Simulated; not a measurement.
Reactions of `F[SiH]([SiH3])O[SiH3]`.

Calculated with an electronic-structure code (gas phase, PBE0-D4/def2-TZVP geometries, no zero-point term in ΔE). CCSD(T)/CBS is the MP2 limit (def2-TZVPP, def2-QZVPP) plus CCSD(T) − MP2 in def2-TZVPP, frozen cores. This one scheme is used for every species. DFT in def2-TZVPP. Each species was taken in one conformer, which may not be the lowest.

```csv
reaction,CCSD(T)/CBS(def2) (kcal/mol)
`F[SiH]([SiH3])O[SiH3]` + `C[CH2][AlH][AlH2]` → `C[CH]([SiH3])[AlH][AlH2]` + `O[SiH](F)[SiH3]`,?
`F[SiH]([SiH3])O[SiH3]` + `CB(C)O` → `CB(C)O[SiH3]` + `F[SiH2]O[SiH3]`,?
`F[SiH]([SiH3])O[SiH3]` + `OC=S` → `F[SiH]([SiH3])OC=S` + `O[SiH3]`,7.7
`F[SiH]([SiH3])O[SiH3]` + `[SiH3]Cl` → `F[SiH]([SiH3])[SiH2]Cl` + `O[SiH3]`,31.4
`F[SiH]([SiH3])O[SiH3]` + `C#C[SiH2]O` → `O[SiH2]C#C[SiH3]` + `O[SiH](F)[SiH3]`,16.0
`F[SiH]([SiH3])O[SiH3]` + `NCCO` → `OCCN[SiH3]` + `O[SiH](F)[SiH3]`,?
`F[SiH]([SiH3])O[SiH3]` + `O[SiH2]S` → `[SiH3]O[SiH2]S` + `F[SiH2]O[SiH3]`,-27.3
`F[SiH]([SiH3])O[SiH3]` + H–F → `F[SiH](F)O[SiH3]` + SiH₄,-41.8
`F[SiH]([SiH3])O[SiH3]` + HCl → `F[SiH](Cl)O[SiH3]` + SiH₄,-29.5
`F[SiH]([SiH3])O[SiH3]` + `OBN[SiH3]` → `OBN([SiH3])[SiH3]` + `F[SiH2]O[SiH3]`,-14.4
```

(1) Fill in the missing values. (Estimate.)

Largest T1 diagnostic: 0.018, for `OC=S`.

Results:

(1) Computed: `F[SiH]([SiH3])O[SiH3]` + `C[CH2][AlH][AlH2]` → `C[CH]([SiH3])[AlH][AlH2]` + `O[SiH](F)[SiH3]`: +22.6 kcal/mol; `F[SiH]([SiH3])O[SiH3]` + `CB(C)O` → `CB(C)O[SiH3]` + `F[SiH2]O[SiH3]`: -22.2 kcal/mol; `F[SiH]([SiH3])O[SiH3]` + `NCCO` → `OCCN[SiH3]` + `O[SiH](F)[SiH3]`: +14.0 kcal/mol.

Wall-clock times of runs on species here (2 to 15 atoms): PBE0-D4/def2-TZVPP single point (25 runs), 0.15 to 7.5 s each; MP2/def2-QZVPP single point (19 runs), 4.3 to 50 s each; PBE0-D4/def2-TZVP relaxation (25 runs), 0.65 s to 7.6 min each; PBE0-D4/def2-TZVP vibrational analysis (22 runs), 1.2 s to 5.7 min each. They ran on 2 to 4 threads of various AMD EPYC, Arm Neoverse and Intel Xeon processors (where recorded). Some hosts were shared with other jobs. The program was a development build.
